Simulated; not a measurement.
Species: neutral lawrencium. Configuration: [Rn] 5f14 7s2 7p(up 0.625, down 0.375) (fractional occupations, a model configuration).

Calculated with a radial shooting solver on a logarithmic mesh with Libxc functionals: non-relativistic Kohn-Sham, SCAN, spin-polarised, spherical densities, point nucleus; meta-GGA in the generalised Kohn-Sham scheme; relativity is left out, which matters for an element this heavy.

Energy parts (eV):
total: -913340.35
kinetic: 913176.58
electron-nucleus: -2167378.33
Hartree: 355191.93
exchange-correlation: -14330.54

Orbitals (lengths in bohr, moments of r in powers of bohr):
| orbital | occ. | eigenvalue (eV) | <1/r> | <r^2> |
|---|---|---|---|---|
| 1s up | 1 | -127122.2 | 102.4 | 0.0002874 |
| 1s down | 1 | -127122.2 | 102.4 | 0.0002874 |
| 2s up | 1 | -22580.96 | 24.43 | 0.004373 |
| 2s down | 1 | -22580.96 | 24.43 | 0.004373 |
| 2p up | 3 | -21926.55 | 24.47 | 0.003202 |
| 2p down | 3 | -21926.55 | 24.47 | 0.003202 |
| 3s up | 1 | -5914.486 | 9.725 | 0.02588 |
| 3s down | 1 | -5914.486 | 9.725 | 0.02588 |
| 3p up | 3 | -5583.642 | 9.683 | 0.02350 |
| 3p down | 3 | -5583.641 | 9.683 | 0.02350 |
| 3d up | 5 | -4966.463 | 9.642 | 0.01762 |
| 3d down | 5 | -4966.462 | 9.642 | 0.01762 |
| 4s up | 1 | -1586.680 | 4.513 | 0.1115 |
| 4s down | 1 | -1586.680 | 4.513 | 0.1115 |
| 4p up | 3 | -1426.820 | 4.436 | 0.1107 |
| 4p down | 3 | -1426.819 | 4.436 | 0.1107 |
| 4d up | 5 | -1128.520 | 4.297 | 0.1071 |
| 4d down | 5 | -1128.519 | 4.297 | 0.1071 |
| 4f up | 7 | -713.3879 | 4.097 | 0.09443 |
| 4f down | 7 | -713.3869 | 4.097 | 0.09443 |
| 5s up | 1 | -353.9036 | 2.156 | 0.4462 |
| 5s down | 1 | -353.9032 | 2.156 | 0.4462 |
| 5p up | 3 | -287.3022 | 2.068 | 0.4779 |
| 5p down | 3 | -287.3019 | 2.068 | 0.4779 |
| 5d up | 5 | -168.7189 | 1.875 | 0.5665 |
| 5d down | 5 | -168.7186 | 1.875 | 0.5665 |
| 6s up | 1 | -48.7028 | 0.8913 | 2.314 |
| 6s down | 1 | -48.6957 | 0.8913 | 2.314 |
| 6p up | 3 | -30.5272 | 0.7880 | 2.939 |
| 6p down | 3 | -30.5217 | 0.7879 | 2.940 |
| 5f up | 7 | -26.7146 | 1.429 | 1.012 |
| 5f down | 7 | -26.7126 | 1.429 | 1.012 |
| 7s up | 1 | -5.2452 | 0.3052 | 18.46 |
| 7s down | 1 | -5.1256 | 0.3075 | 18.25 |
| 7p up | 0.625 | -2.3476 | 0.2447 | 28.56 |
| 7p down | 0.375 | -2.1785 | 0.2469 | 28.28 |

The highest occupied level is 7p down at -2.179 eV. Spin moment in Bohr magnetons: 0.25. Summed over all electrons, <r^2> = 114.7 bohr^2, which gives a Langevin (diamagnetic) susceptibility term of -90.8 x 10^-6 cm^3/mol. The density falls to 0.001 e/bohr^3 at r = 5.68 bohr. The spin density at the nucleus is -0.2981 e/bohr^3 (1s -0.0015, 2s -0.0007, 3s 0.0015, 4s 0.0024, 5s 0.0149, 6s -0.0206, 7s -0.2940). Virial ratio -V/T = 2.00018. The electron density at the nucleus is 7.917e+05 e/bohr^3.

Run time: the calculation behind this took 0.54 s of wall time on one thread (processor not recorded).
